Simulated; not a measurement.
The fermium ion Fm+, 99 electrons, occupied as [Rn] 5f12 7p1 (not the ground configuration). Calculated with a radial shooting solver on a logarithmic mesh with Libxc functionals: scalar-relativistic Kohn-Sham, PBEsol, spin-polarised, spherical densities, finite nucleus; open shells are filled with parallel spins first (spin-orbit coupling, left out, can overturn this in heavy ions); Fermi nuclear charge, rms radius 5.89 fm (estimated from 0.836 A^(1/3) + 0.57 fm).

Normalised radial functions P(r) = r R(r), r in bohr:

| r | 6s down | 5f down |
|---|---|---|
| 0.0006945 | 0.0722 | 0.0000 |
| 0.000815 | 0.0794 | 0.0000 |
| 0.0009641 | 0.0875 | 0.0000 |
| 0.001131 | 0.0955 | 0.0000 |
| 0.001338 | 0.1042 | 0.0000 |
| 0.001571 | 0.1127 | 0.0000 |
| 0.001858 | 0.1215 | 0.0000 |
| 0.00218 | 0.1295 | 0.0000 |
| 0.002579 | 0.1371 | 0.0000 |
| 0.003027 | 0.1430 | 0.0000 |
| 0.00358 | 0.1472 | 0.0000 |
| 0.004202 | 0.1485 | 0.0000 |
| 0.00497 | 0.1460 | 0.0000 |
| 0.005833 | 0.1389 | 0.0000 |
| 0.0069 | 0.1254 | 0.0001 |
| 0.008097 | 0.1057 | 0.0001 |
| 0.009578 | 0.0769 | 0.0002 |
| 0.01124 | 0.0415 | 0.0003 |
| 0.0133 | -0.0038 | 0.0006 |
| 0.0156 | -0.0529 | 0.0011 |
| 0.01831 | -0.1047 | 0.0019 |
| 0.02166 | -0.1563 | 0.0034 |
| 0.02542 | -0.1956 | 0.0058 |
| 0.03007 | -0.2168 | 0.0101 |
| 0.03529 | -0.2087 | 0.0167 |
| 0.04174 | -0.1624 | 0.0278 |
| 0.04898 | -0.0806 | 0.0443 |
| 0.05794 | 0.0368 | 0.0705 |
| 0.068 | 0.1589 | 0.1065 |
| 0.08044 | 0.2641 | 0.1587 |
| 0.09439 | 0.3045 | 0.2234 |
| 0.1117 | 0.2516 | 0.3053 |
| 0.131 | 0.1042 | 0.3901 |
| 0.155 | -0.1170 | 0.4731 |
| 0.1819 | -0.3176 | 0.5271 |
| 0.2152 | -0.4191 | 0.5332 |
| 0.2525 | -0.3426 | 0.4690 |
| 0.2987 | -0.0803 | 0.3147 |
| 0.3505 | 0.2545 | 0.0887 |
| 0.4147 | 0.5349 | -0.2063 |
| 0.4866 | 0.5907 | -0.5005 |
| 0.5711 | 0.3811 | -0.7588 |
| 0.6755 | -0.0599 | -0.9453 |
| 0.7927 | -0.5365 | -1.0200 |
| 0.9377 | -0.9205 | -0.9953 |
| 1.1 | -1.0776 | -0.8984 |
| 1.302 | -1.0202 | -0.7535 |
| 1.528 | -0.8219 | -0.6028 |
| 1.807 | -0.5610 | -0.4523 |
| 2.121 | -0.3367 | -0.3274 |
| 2.509 | -0.1674 | -0.2207 |
| 2.944 | -0.0726 | -0.1434 |
| 3.482 | -0.0249 | -0.0859 |
| 4.087 | -0.0073 | -0.0495 |
| 4.834 | -0.0015 | -0.0251 |
| 5.673 | -0.0003 | -0.0116 |
| 6.711 | 0.0000 | -0.0044 |
| 7.875 | 0.0000 | -0.0015 |
| 9.316 | 0.0000 | -0.0004 |
| 10.93 | 0.0000 | -0.0001 |
| 12.93 | 0.0000 | 0.0000 |
| 15.18 | 0.0000 | 0.0000 |

6s down: eigenvalue -67.998 eV, 5 radial nodes at r = 0.0131, 0.0552, 0.142, 0.311, 0.662 bohr, <r> = 1.25 bohr, 90 % of the charge inside 1.79 bohr. 5f down: eigenvalue -13.002 eV, 1 radial node at r = 0.370 bohr, <r> = 1.12 bohr, 90 % of the charge inside 1.81 bohr.

The run behind this took 0.38 s of wall time on one thread of Intel Xeon Platinum 8375C. The host was shared with other jobs, which can slow a run.
